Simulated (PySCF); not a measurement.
Isomers of C3H14FNSi3, mass 167.042 u with the commonest isotopes. Level of theory: PBE0/pcSseg-1 in PySCF (dipole) on a GFN2-xTB geometry, gas phase. One conformer each, none proved a minimum here; rigid rotors.

Question: Order these by dipole moment, largest first.
A. `[CH3:1][NH:2][Si:3]([CH3:4])([CH3:5])[SiH2:6][SiH2:7][F:8]` with C1–N2–Si3–C4 64°, N2–Si3–Si6–Si7 -161°, Si3–Si6–Si7–F8 -19°
B. `[CH3:1][NH:2][C@:3]([CH3:4])([SiH3:5])[SiH2:6][SiH2:7][F:8]` with C1–N2–C3–C4 -56°, N2–C3–Si6–Si7 37°, C3–Si6–Si7–F8 158°
C. `[CH3:1][C:2]([CH3:3])([NH:4][SiH3:5])[SiH2:6][SiH2:7][F:8]` with C1–C2–N4–Si5 178°, C1–C2–Si6–Si7 -69°, C2–Si6–Si7–F8 178°
D. `[NH2:1][CH2:2][CH2:3][SiH2:4][Si@@H:5]([F:6])[CH2:7][SiH3:8]` with H–N1–C2–C3 67° and -174°, N1–C2–C3–Si4 42°, C2–C3–Si4–Si5 164°, C3–Si4–Si5–F6 160°, Si4–Si5–C7–Si8 -174°
E. `[CH3:1][C@H:2]([NH2:3])[CH2:4][SiH2:5][SiH2:6][SiH2:7][F:8]` with C1–C2–N3–H 60° and -58°, C1–C2–C4–Si5 -178°, C2–C4–Si5–Si6 -35°, C4–Si5–Si6–Si7 -63°, Si5–Si6–Si7–F8 15°

Answer: D (4.31 D), B (3.57 D), C (3.19 D), E (2.87 D), A (2.23 D).

Question: Order these by rotational constant A, smallest first.
A. `[CH3:1][NH:2][Si:3]([CH3:4])([CH3:5])[SiH2:6][SiH2:7][F:8]` with C1–N2–Si3–C4 64°, N2–Si3–Si6–Si7 -161°, Si3–Si6–Si7–F8 -19°
B. `[NH2:1][CH2:2][CH2:3][Si:4]([SiH3:5])([SiH3:6])[CH2:7][F:8]` with H–N1–C2–C3 69° and -171°, N1–C2–C3–Si4 58°, C2–C3–Si4–Si5 84°, C3–Si4–C7–F8 -66°
C. `[CH3:1][NH:2][C@:3]([CH3:4])([SiH3:5])[SiH2:6][SiH2:7][F:8]` with C1–N2–C3–C4 -56°, N2–C3–Si6–Si7 37°, C3–Si6–Si7–F8 158°
D. `[CH3:1][C:2]([CH3:3])([NH:4][SiH3:5])[SiH2:6][SiH2:7][F:8]` with C1–C2–N4–Si5 178°, C1–C2–Si6–Si7 -69°, C2–Si6–Si7–F8 178°
E. `[CH3:1][C@H:2]([NH2:3])[CH2:4][SiH2:5][SiH2:6][SiH2:7][F:8]` with C1–C2–N3–H 60° and -58°, C1–C2–C4–Si5 -178°, C2–C4–Si5–Si6 -35°, C4–Si5–Si6–Si7 -63°, Si5–Si6–Si7–F8 15°
F. `[NH2:1][CH2:2][CH2:3][SiH2:4][Si@@H:5]([F:6])[CH2:7][SiH3:8]` with H–N1–C2–C3 67° and -174°, N1–C2–C3–Si4 42°, C2–C3–Si4–Si5 164°, C3–Si4–Si5–F6 160°, Si4–Si5–C7–Si8 -174°

Answer: B (1214 MHz), E (1445 MHz), D (1511 MHz), C (1565 MHz), A (1741 MHz), F (2730 MHz).

Question: Order these by out-of-plane moment Σ m c² = (Ia + Ib − Ic)/2, largest first.
A. `[CH3:1][NH:2][C@:3]([CH3:4])([SiH3:5])[SiH2:6][SiH2:7][F:8]` with C1–N2–C3–C4 -56°, N2–C3–Si6–Si7 37°, C3–Si6–Si7–F8 158°
B. `[NH2:1][CH2:2][CH2:3][SiH2:4][Si@@H:5]([F:6])[CH2:7][SiH3:8]` with H–N1–C2–C3 67° and -174°, N1–C2–C3–Si4 42°, C2–C3–Si4–Si5 164°, C3–Si4–Si5–F6 160°, Si4–Si5–C7–Si8 -174°
C. `[CH3:1][C@H:2]([NH2:3])[CH2:4][SiH2:5][SiH2:6][SiH2:7][F:8]` with C1–C2–N3–H 60° and -58°, C1–C2–C4–Si5 -178°, C2–C4–Si5–Si6 -35°, C4–Si5–Si6–Si7 -63°, Si5–Si6–Si7–F8 15°
D. `[NH2:1][CH2:2][CH2:3][Si:4]([SiH3:5])([SiH3:6])[CH2:7][F:8]` with H–N1–C2–C3 69° and -171°, N1–C2–C3–Si4 58°, C2–C3–Si4–Si5 84°, C3–Si4–C7–F8 -66°
E. `[CH3:1][C:2]([CH3:3])([NH:4][SiH3:5])[SiH2:6][SiH2:7][F:8]` with C1–C2–N4–Si5 178°, C1–C2–Si6–Si7 -69°, C2–Si6–Si7–F8 178°
F. `[CH3:1][NH:2][Si:3]([CH3:4])([CH3:5])[SiH2:6][SiH2:7][F:8]` with C1–N2–Si3–C4 64°, N2–Si3–Si6–Si7 -161°, Si3–Si6–Si7–F8 -19°

Answer: D (196.13 u·Å²), A (112.51 u·Å²), C (93.04 u·Å²), F (92.38 u·Å²), E (90.27 u·Å²), B (35.01 u·Å²).

| SMILES | point group | Ia (u·Å²) | Ib (u·Å²) | Ic (u·Å²) | κ | μa (D) | μb (D) | μc (D) |
| --- | --- | --- | --- | --- | --- | --- | --- | --- |
| NCC[SiH2][Si@@H](F)C[SiH3] | C1 | 185.14 | 1220.21 | 1335.34 | -0.97 | 3.44 | 2.55 | 0.52 |
| CN[C@](C)([SiH3])[SiH2][SiH2]F | C1 | 322.94 | 709.07 | 806.98 | -0.82 | 3.24 | 1.48 | 0.24 |
| C[C@H](N)C[SiH2][SiH2][SiH2]F | C1 | 349.86 | 652.74 | 816.52 | -0.62 | 2.14 | 1.46 | 1.24 |
| NCC[Si]([SiH3])([SiH3])CF | C1 | 416.41 | 669.45 | 693.60 | -0.89 | 2.99 | 0.89 | 1.55 |
| CN[Si](C)(C)[SiH2][SiH2]F | C1 | 290.32 | 791.95 | 897.51 | -0.87 | 2.11 | 0.68 | 0.23 |
| CC(C)(N[SiH3])[SiH2][SiH2]F | C1 | 334.54 | 704.00 | 858.00 | -0.72 | 2.84 | 1.01 | 1.05 |

Timing: 6 timed runs behind this (PBE0/pcSseg-1 NMR shielding; inputs of 22 atoms) took 51 to 98 s of wall time each (median 63 s), on one thread of Arm Neoverse N1 or Arm Neoverse V1. The hosts were shared with other jobs, which can slow a run.
